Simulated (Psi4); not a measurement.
H₂Se, charge +1, doublet, at a GFN2-xTB geometry (a state made from the parent by changing its charge; the spin is typed, not shown lowest), atoms displaced at random by about 0.1 Å a coordinate.

Here is a job for Psi4.
```
memory 2 GB

molecule mol {
1 2
  Se    0.004523   -0.047509    0.104647
  H    -0.840806   -1.073423   -0.366654
  H     1.082054   -0.975484    0.045819
}

set basis pcseg-1
set reference uhf

optimize('scf')
print_variables()
```

Problem. What is the computed number of basis functions (HF/pcseg-1 in Psi4)?

Solution. 37

Problem. Give the <S^2> at the end of the optimisation at the level HF/pcseg-1.

Solution. 0.761

Problem. Estimate the nuclear repulsion energy at the optimised geometry (not the starting one above) that HF/pcseg-1 returns for this input.

Solution. 24.7424 Eh

Problem. Estimate the total energy at the end of the optimisation that HF/pcseg-1 returns for this input.

Solution. -2400.3640 Eh

These values belong to the state on which the SCF converged, which isn't shown to be the lowest.
